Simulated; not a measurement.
I3Si, charge +1, singlet, geometry from GFN2-xTB (a state made from the parent by changing its charge) (all electrons, no relativity); PBE/STO-3G.

Input for the program:
Input:
```yaml
crystal:
  periodic: [false, false, false]
  atoms:
    - {symbol: I, position_ang: [-1.99594826, -1.35889980, 0.00189587]}
    - {symbol: Si, position_ang: [0.00000000, 0.00000000, -0.00000000]}
    - {symbol: I, position_ang: [2.17379142, -1.04770570, -0.08582139]}
    - {symbol: I, position_ang: [-0.17784317, 2.40660550, 0.08392551]}
basis:
  gaussian:
    orbitals: STO-3G
hamiltonian:
  xc: pbe
total_charge: 1
accuracy: high
```

Write the output that the program gives for this input, abridged.


```
Functional definition: PBE
1253 factors; integrals over basis functions are off by at most 4.9e-9 eV
mean field evaluation 1: about -567147.6436 eV, gradient 3.3e1 eV
mean field evaluation 2: about -567121.1912 eV, gradient 7.8e1 eV
mean field evaluation 4: about -567153.0967 eV, gradient 1.9e-1 eV
mean field evaluation 8: about -567153.0780 eV, gradient 4.8e-2 eV
mean field evaluation 16: about -567153.0780 eV, gradient 4.9e-7 eV
mean field -567153.07799679 eV, -20842.4911862185 hartree, gradient 3.0e-8 eV, S^2 0.000000; 0 other end points of the search recorded, 0 dependent functions left out
reference -567153.07799914 eV, -20842.4911863047 hartree; 86, 86 occupied and 4, 4 virtual orbitals, 1253 factors
Total energy: -567153.07799914 eV, -20842.4911863047 hartree
```
